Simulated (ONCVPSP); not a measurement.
**An odd input for ONCVPSP 4.0.1 (Eu)**

Command:

```bash
oncvpspnr.x < Eu.dat > Eu.out
```

Input:

```
# ATOM AND REFERENCE CONFIGURATION
# atsym  z   nc   nv     iexc    psfile
  Eu 63.00    8    6  -109134      upf
#
#   n    l    f
    1    0    2.00
    2    0    2.00
    2    1    6.00
    3    0    2.00
    3    1    6.00
    3    2   10.00
    4    0    2.00
    4    1    6.00
    4    2   10.00
    4    3    7.00
    5    0    2.00
    5    1    6.00
    6    0    1.00
    6    1    1.00
#
# PSEUDOPOTENTIAL AND OPTIMIZATION
# lmax
    3
#
#   l,   rc,      ep,       ncon, nbas, qcut
    0    2.90    0.00    4    7    3.50
    1    2.95    0.00    2    7    3.60
    2    1.10    0.00    5   10   12.10
    3    1.00    0.00    4    8   17.00
#
# LOCAL POTENTIAL
# lloc, lpopt,  rc(5),   dvloc0
    4    5    0.75    0.00
#
# VANDERBILT-KLEINMAN-BYLANDER PROJECTORs
# l, nproj, debl
    0    2    3.60
    1    2    0.90
    2    2    3.10
    3    2    2.50
#
# MODEL CORE CHARGE
# icmod, fcfact, rcfact
    2    0.70    0.80
#
# LOG DERIVATIVE ANALYSIS
# epsh1, epsh2, depsh
   -7.00    5.00    0.04
#
# OUTPUT GRID
# rlmax, drl
    6.00    0.01
#
# TEST CONFIGURATIONS
# ncnf
    4
# nvcnf
#   n    l    f
    6
    4    2   10.00
    4    3    7.00
    5    0    2.00
    5    1    6.00
    6    0    2.00
    6    1    0.00
#
    6
    4    2   10.00
    4    3    7.00
    5    0    2.00
    5    1    6.00
    6    0    1.00
    6    1    0.00
#
    6
    4    2   10.00
    4    3    7.00
    5    0    2.00
    5    1    6.00
    6    0    0.00
    6    1    0.00
#
    6
    4    2   10.00
    4    3    6.00
    5    0    2.00
    5    1    6.00
    6    0    0.00
    6    1    0.00
#
```

This is an input that runs to its end, with one change: ncon of l = 1 set to 2. The unchanged file is no sound one. Note: ghosts flagged at negative energy: s at -438.2 eV, p at -836.8 eV; GHOST(+) flagged for s at 40.8 eV. A true bound ghost makes a file unfit for plane-wave use.

Problem. How does the run end?

Solution. The program refuses the input: "test_data: must have 3 <= ncon <= 5, l= 1". (oncvpspnr.x prints a scalar-relativistic banner.)

```
ONCVPSP  (Optimized Norm-Conservinng Vanderbilt PSeudopotential)
scalar-relativistic version 4.0.1

test_data: must have 3 <= ncon <= 5, l=   1
ERROR: test_data found   1 ERROR; stopping
```
